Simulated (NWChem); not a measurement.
```csv
,SMILES,formula,geometry optimised at
A,[CH3][Ge][F],"CH3FGe, singlet",PBE0/def2-SVP
B,[F][BiH2],BiH2F,PBE-D3(BJ)/def2-SVP
C,[Cl][Be][I],BeICl,PBE0/def2-SVP
D,[OH][Ca][F],CaHOF,PBE-D3(BJ)/def2-SVP
```

**Question.** Rank by lowest singlet excitation energy, lowest first, as NWChem gives it at PBE/def2-SVPD, full TDDFT; def2 core potentials past Kr. Flexible species stand in one conformer each, which need not be the lowest.

**Answer.** A (3.02 eV), D (3.94 eV), B (4.59 eV), C (5.53 eV)
